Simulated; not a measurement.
Reaction (redistribution): `C[O][Ge][S]C` + `CO[Si](F)(Cl)Cl` → `C[O][Ge][O]C` + `CS[Si](F)(Cl)Cl`

Program: an electronic-structure code. Geometries: PBE0-D4/def2-TZVP. ΔE: electronic, gas phase. CBS: MP2 limit from def2 TZ/QZ plus the TZ coupled-cluster correction, frozen cores. Functionals use def2-TZVPP. HSE06 is defined as in plane-wave codes. For Ge outer-core shells are correlated without core-valence functions, which leaves a few kJ/mol of doubt a bond. Scalar relativity is left out up to krypton. Each species was taken in one conformer, which may not be the lowest.

`C[O][Ge][S]C`:

Z-matrix (Å, degrees):
```
C
O 1 1.408
H 1 1.094 2 109.6
H 1 1.094 2 109.6 3 -118.9
H 1 1.098 2 112.8 3 120.6
Ge 2 1.795 1 120.7 3 -120.6
S 6 2.227 2 97.9 1 -180.0
C 7 1.812 6 107.5 2 -0.0
H 8 1.089 7 108.5 6 -120.1
H 8 1.088 7 110.3 6 0.5
H 8 1.090 7 108.5 6 121.2
```

`CO[Si](F)(Cl)Cl`:

```xyz
9

C     0.213    1.201    0.752
O    -0.600    0.437   -0.123
Si   -0.250   -0.998   -0.747
F     0.980   -0.903   -1.736
Cl   -1.854   -1.638   -1.780
Cl    0.269   -2.329    0.692
H    -0.365    2.072    1.060
H     1.121    1.535    0.245
H     0.486    0.622    1.638
```

`C[O][Ge][O]C`:

```xyz
11

C     0.422    1.360    1.646
O    -0.931    1.203    1.277
Ge   -1.609    0.187   -0.004
O    -0.071   -0.514   -0.607
C    -0.050   -1.428   -1.675
H     0.692    2.418    1.575
H     0.550    1.044    2.686
H     1.094    0.777    1.012
H     0.391   -2.374   -1.345
H    -1.051   -1.642   -2.074
H     0.562   -1.032   -2.491
```

`CS[Si](F)(Cl)Cl`:

```xyz
9

C    -0.086    0.357   -1.527
S     0.780    1.080   -0.098
Si    0.092   -0.204    1.397
F    -1.483   -0.126    1.556
Cl    0.943    0.353    3.144
Cl    0.488   -2.160    1.004
H     0.225   -0.674   -1.686
H    -1.165    0.417   -1.401
H     0.207    0.957   -2.388
```

```tsv
level	ΔE (kJ/mol)
LDA (SPW92)	52.5
revPBE-D4	44.7
PBE	48.7
r2SCAN	55.1
HSE06	54.3
LC-ωPBE	47.3
CCSD(T)/def2-SVP	48.2
SCS-MP2/def2-TZVPP	52.6
```

Task: What does CCSD(T)/CBS give? (An estimate is asked.)

Result: the program gave: +54.3 kJ/mol. The listed levels differ from it by -1.8, -9.6, -5.6, 0.8, 0.0, -7.0, -6.1, -1.7 kJ/mol.

Task: What do rigid-rotor, harmonic-oscillator terms from PBE0-D4/def2-TZVP frequencies (298.15 K, 1 bar) make of the CCSD(T)/CBS value? (Best estimate.)

Result: The calculation gave: ΔZPE = -1.7 kJ/mol, ΔH = +52.7 kJ/mol, ΔS = 1 J/(mol·K), ΔG = +52.5 kJ/mol. Modes under 50 cm⁻¹ make the entropy rough.

Largest T1 diagnostic among the species: 0.015.

Leaving LDA and LC-ωPBE aside and taking each functional with its dispersion term where it has one, the values, not all of them listed here, spread over 15.6 kJ/mol, from revPBE-D4 to BHLYP-D4. LDA lies +3.8 kJ/mol from PBE without D4. In def2-TZVPP, CCSD(T) changes the Hartree–Fock value by −12.2 kJ/mol (the triples alone add −1.7 kJ/mol) and MP2 changes it by −15.6 kJ/mol.

CCSD(T)/CBS has its own doubt, a few kJ/mol and more with outer-core shells, so smaller differences from it don't rank the levels.

Wall times of runs on species here (9 to 11 atoms): revPBE-D4/def2-TZVPP single point (4 runs), 1.4 to 2.5 s each; PBE0-D4/def2-TZVPP single point (4 runs), 2.3 to 5.5 s each; BHLYP-D4/def2-TZVPP single point (4 runs), 2.3 to 4.5 s each; CCSD(T)/def2-SVP single point (4 runs), 3.4 to 7.5 s each; PBE0-D4/def2-TZVP relaxation (4 runs), 18 to 43 s each; CCSD(T)/def2-TZVPP single point (4 runs), 55 s to 4.1 min each. They ran on 4 threads of Arm Neoverse V2 or Intel Xeon Platinum 8581C (where recorded). Some hosts were shared with other jobs. The program was a development build.
